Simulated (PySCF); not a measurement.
Positional isomers: pyridine hydroxy+boryl. Isolated molecules, 0 K electronic values unless said otherwise. One relaxed conformer stands for each flexible species; it need not be the lowest. Strings in code marks are SMILES.

The four lowest singlet excitations (Tamm–Dancoff). Computed with PySCF with TPSSh-D3(BJ)/def2-TZVP // B3LYP-D3(BJ)/def2-SVP. Excitations are Tamm–Dancoff values on a coarser integration grid. The basis has no diffuse functions, so Rydberg states are missing or too high.

| state | energy (eV) | wavelength (nm) | oscillator strength |
|---|---|---|---|
| S1 | 3.65 | 340 | 0.001 |
| S2 | 4.65 | 267 | 0.002 |
| S3 | 4.83 | 257 | 0.395 |
| S4 | 4.97 | 249 | 0.066 |

Identify which member gives these states.
A) `Bc1cccnc1O`
B) `Bc1ccc(O)cn1`
C) `Bc1cnccc1O`
D) `Bc1cccc(O)n1`

B, `Bc1ccc(O)cn1`
